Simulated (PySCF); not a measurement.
**NMR parameters of SiH(NMeEt)3**

SiH(NMeEt)3, C9H25N3Si, point group C1.

Cartesian coordinates in Å; atom numbers follow the order of the lines, from 1:
```xyz
38

Si    0.0041   -0.0360    0.2495
H    -0.0735   -0.1905    1.7393
N     1.6707   -0.0968   -0.2247
C     2.1565   -0.8428   -1.3542
C     2.6462    0.6881    0.4998
C     3.6361   -0.1345    1.3138
H     2.6075   -0.1856   -2.1256
H     2.9223   -1.5914   -1.0772
H     1.3237   -1.3871   -1.8228
H     3.1998    1.3449   -0.2029
H     2.1060    1.3733    1.1769
H     4.3467    0.5180    1.8447
H     3.1063   -0.7477    2.0591
H     4.2238   -0.8121    0.6758
N    -0.6891    1.4894   -0.1966
C    -0.0908    2.4105   -1.1250
C    -1.9714    1.8697    0.3542
C    -1.9139    3.0233    1.3468
H    -0.7488    2.6048   -1.9961
H     0.1442    3.3916   -0.6703
H     0.8524    1.9923   -1.5048
H    -2.6729    2.1231   -0.4673
H    -2.4099    0.9867    0.8516
H    -2.9184    3.2650    1.7276
H    -1.2726    2.7647    2.2036
H    -1.5074    3.9361    0.8849
N    -0.8911   -1.3346   -0.4682
C    -1.7328   -1.1826   -1.6248
C    -0.7713   -2.6721    0.0698
C    -2.0208   -3.1756    0.7807
H    -1.3786   -1.7923   -2.4807
H    -2.7831   -1.4712   -1.4319
H    -1.7385   -0.1299   -1.9426
H    -0.4941   -3.3786   -0.7391
H     0.0761   -2.6885    0.7772
H    -1.8730   -4.1982    1.1619
H    -2.2689   -2.5217    1.6311
H    -2.8911   -3.1965    0.1072
```

GIAO calculations in PySCF on the PBE0-D3(BJ)/def2-SVP structure: isolated species, non-relativistic, equivalent atoms averaged; basis pcSseg-1.

**Question.** Give the isotropic shieldings (ppm) with B3LYP, PBE0.

**Answer.** 
| atoms | environment | B3LYP | PBE0 |
| --- | --- | --- | --- |
| Si1 | silicon bonded to 3 N, H | 371.6 | 381.4 |
| N3/N15/N27 | nitrogen bonded to 2 C, Si | 218.9 | 225.8 |
| C5/C17/C29 | carbon bonded to C, N, 2 H | 134.7 | 141.3 |
| C4/C16/C28 | carbon bonded to N, 3 H | 146.5 | 152.3 |
| C6/C18/C30 | carbon bonded to C, 3 H | 164.7 | 170.4 |
| H2 | hydrogen on a silicon bonded to 3 N | 26.75 | 26.55 |
| H10/H11/H22/H23/H34/H35 | hydrogen on a carbon bonded to C, N | 28.73 | 28.64 |
| H7/H8/H9/H19/H20/H21/H31/H32/H33 | hydrogen on a carbon bonded to N | 28.95 | 28.87 |
| H12/H13/H14/H24/H25/H26/H36/H37/H38 | hydrogen on a carbon bonded to C | 30.34 | 30.24 |
| HOMO–LUMO gap (eV) | – | 6.45 | 6.96 |

**Question.** And the chemical shifts, against references computed in the same way?

**Answer.** 
```csv
atoms,"nucleus, reference",B3LYP,PBE0
Si1,"²⁹Si, TMS",-33.7,-29.4
N3/N15/N27,"¹⁵N, NH3",44.6,39.8
C5/C17/C29,"¹³C, TMS",44.6,43.1
C4/C16/C28,"¹³C, TMS",32.7,32.1
C6/C18/C30,"¹³C, TMS",14.5,14.0
H2,"¹H, TMS",4.63,4.72
H10/H11/H22/H23/H34/H35,"¹H, TMS",2.65,2.63
H7/H8/H9/H19/H20/H21/H31/H32/H33,"¹H, TMS",2.43,2.40
H12/H13/H14/H24/H25/H26/H36/H37/H38,"¹H, TMS",1.05,1.03
```

**Question.** Which part of the shielding of Si1 depends on the functional?

**Answer.** Diamagnetic: B3LYP 891, PBE0 891 ppm; paramagnetic: B3LYP -519, PBE0 -509 ppm. The diamagnetic part, set mainly by inner electrons, hardly moves; the paramagnetic part goes with low-lying magnetically allowed excitations and carries the spread.

Experimental scales use liquid or dissolved standards, which lie at an offset from isolated NH3 (liquid NH3: subtract about 20 ppm).

Wall-clock times with 38 atoms in the input: B3LYP/pcSseg-1 NMR shielding, 68 s; PBE0/pcSseg-1 NMR shielding, 91 s. They ran on 2 threads of AMD EPYC 9R45. This isn't a like-for-like benchmark. The hosts were shared, so the times are rough.
